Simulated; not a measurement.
Basis sets compared for Ti(OtBu)Cl3 (C₄H₉Cl₃OTi). Total charge 0; singlet. Geometry PBE-D4/def2-SVP. The program on 2 threads of AMD EPYC 7R13 on a shared host and a share (18 GiB) of an NVIDIA H100 80GB HBM3; times are rough, and most runs start from earlier orbitals.

```xyz
18

Ti   -0.137    1.599    1.994
O    -0.261    0.240    0.927
C    -0.031   -0.415   -0.342
C     1.294    0.121   -0.898
C     0.037   -1.918   -0.055
C    -1.214   -0.055   -1.246
H     1.532   -0.373   -1.861
H     1.229    1.214   -1.070
H     2.122   -0.072   -0.188
H     0.869   -2.145    0.640
H     0.205   -2.475   -0.998
H    -0.908   -2.273    0.400
H    -1.291    1.045   -1.358
H    -2.163   -0.432   -0.817
H    -1.078   -0.505   -2.249
Cl   -1.581    1.383    3.643
Cl   -0.562    3.373    0.759
Cl    1.940    1.687    2.719
```

The 6-31G sets use Cartesian d functions.

Binding counts from free atoms (Ti triplet, O triplet, C triplet, H doublet, Cl doublet) in the same basis, without a counterpoise term.

```tsv
level	functions	energy (Eh)	HOMO (eV)	LUMO (eV)	binding per atom (eV)	wall time
HF/6-31G	131	-2458.4750	-12.48	0.26	2.79	3.9 s
PBE-D4/def2-SVP	200	-2461.6558	-7.33	-3.67	4.33	6.5 s
PBE0-D4/def2-SVP	200	-2461.7951	-8.82	-3.01	4.20	10 s
```

Q: Estimate the rows for HF/def2-TZVP, PBE-D4/def2-TZVP (with forces), PBE0-D4/def2-TZVP.

A: 
```csv
level,functions,energy (Eh),HOMO (eV),LUMO (eV),binding per atom (eV),wall time
HF/def2-TZVP,365,-2458.8627,-12.28,1.03,2.95,7 s
PBE-D4/def2-TZVP (with forces),365,-2462.5022,-7.49,-3.79,–,11 s
PBE0-D4/def2-TZVP,365,-2462.6332,-8.90,-2.98,4.15,11 s
```
